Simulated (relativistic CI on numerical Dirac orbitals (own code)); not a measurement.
Forbidden transitions in Hs98+

Method of calculation: Dirac-Coulomb-Breit CI, separate exchange-only KLI orbitals for each configuration, a model potential for QED, unscaled Slater integrals (own radial code, finite nucleus).

CI space (outside the closed core 1s2): 2s²2p⁶, 2s²2p⁵3s, 2s²2p⁵3p, 2s²2p⁵3d, 2s2p⁶3s, 2s²2p⁵4s, 2s2p⁶3p, 2s²2p⁵4p, 2s²2p⁵4d, 2s²2p⁴3s², 2s2p⁶3d, 2s²2p⁵4f, 2s²2p⁴3s3p, 2s²2p⁴3s3d, 2s²2p⁴3p², 2s²2p⁴3p3d. Levels of other configurations are missing.

| λ vac (Å) | Lower | Upper | Type | A (s⁻¹) | gf | Branching (%) |
| --- | --- | --- | --- | --- | --- | --- |
| 0.4044 | 2s²2p⁶ ¹S0 [1] | 2s2p⁶3d ¹D2 [61] | E2 | 1.78e+14 | 2.19e-02 | 12.4 |
| 0.4112 | 2s²2p⁶ ¹S0 [1] | 2s2p⁶3d ³D2 [59] | E2 | 1.07e+14 | 1.36e-02 | 7.5 |
| 0.4167 | 2s²2p⁶ ¹S0 [1] | 2s²2p⁵3d ³P°2 [54] | M2 | 1.56e+12 | 2.03e-04 | 5.5 |
| 0.4276 | 2s²2p⁶ ¹S0 [1] | 2s²2p⁵3p ³P1 [51] | M1 | 2.74e+12 | 2.25e-04 | 2.6 |
| 0.4276 | 2s²2p⁶ ¹S0 [1] | 2s²2p⁵3p ³D2 [50] | E2 | 1.24e+13 | 1.69e-03 | 11.1 |
| 0.4506 | 2s²2p⁶ ¹S0 [1] | 2s²2p⁵4f ¹D2 [47] | E2 | 8.63e+13 | 1.31e-02 | 6.1 |
| 0.4581 | 2s²2p⁶ ¹S0 [1] | 2s²2p⁵4p ³P2 [28] | E2 | 4.34e+12 | 6.83e-04 | 2.4 |
| 0.5970 | 2s²2p⁶ ¹S0 [1] | 2s²2p⁵3d ¹D°2 [15] | M2 | 3.04e+12 | 8.12e-04 | 62.4 |
| 0.6191 | 2s²2p⁶ ¹S0 [1] | 2s²2p⁵3p ³P2 [8] | E2 | 1.00e+13 | 2.88e-03 | 9.6 |
| 0.6998 | 2s²2p⁵3p ³D2 [4] | 2s²2p⁴3p² ³P0 [75] | E2 | 2.19e+13 | 1.61e-03 | 54.2 |
| 0.7043 | 2s²2p⁵3p ³D2 [4] | 2s²2p⁴3p² ³P2 [74] | M1 | 1.53e+12 | 5.70e-04 | 3.9 |
| 0.7043 | 2s²2p⁵3p ³D2 [4] | 2s²2p⁴3p² ³P2 [74] | E2 | 1.49e+13 | 5.54e-03 | 37.8 |
| 0.7044 | 2s²2p⁵3p ³P1 [5] | 2s²2p⁴3p² ³P2 [74] | E2 | 6.36e+12 | 2.37e-03 | 16.1 |
| 0.7049 | 2s²2p⁵3s ³P°2 [2] | 2s²2p⁴3s3p ³D°3 [65] | E2 | 1.28e+13 | 6.69e-03 | 4.1 |
| 0.7098 | 2s²2p⁶ ¹S0 [1] | 2s²2p⁵3p ³P1 [5] | M1 | 2.04e+12 | 4.62e-04 | 96.5 |
| 0.7099 | 2s²2p⁶ ¹S0 [1] | 2s²2p⁵3p ³D2 [4] | E2 | 8.36e+12 | 3.16e-03 | 99.2 |
| 1.3767 | 2s²2p⁵3d ³F°4 [14] | 2s²2p⁵3d ³F°3 [55] | M1 | 3.62e+12 | 7.20e-03 | 46.4 |
| 1.3790 | 2s²2p⁵3p ³D3 [6] | 2s²2p⁵3p ³D2 [50] | M1 | 3.93e+12 | 5.60e-03 | 3.5 |
| 1.3790 | 2s²2p⁵3d ³F°3 [11] | 2s²2p⁵3d ³F°2 [52] | M1 | 3.93e+12 | 5.61e-03 | 5.2 |
| 1.3835 | 2s²2p⁵3p ³D2 [4] | 2s²2p⁵3p ³D1 [24] | M1 | 4.64e+12 | 4.00e-03 | 72.6 |

Terms are leading LS components. Brackets give the number of a level in order of energy, since labels repeat. The list gives strong lines, with weight on those to low levels, among the lowest 75 of 387 levels, so that lines to higher ones, which can be the strongest, are missing. Levels whose partners in the same complex of configurations lie outside the list can be far off, and so can their lines. Rates are taken at the computed energies, electric ones in the length gauge.

At this charge energies of transitions that change n are usually good to better than 1 %, and those within a shell (Δn = 0) to a few per cent.

LS names give the leading component of a level, which can be under half, so a name can repeat, a term be missing and a line seem to break the LS rules.

Timing: the run behind this took 0.77 s of wall time on one thread (processor not recorded).
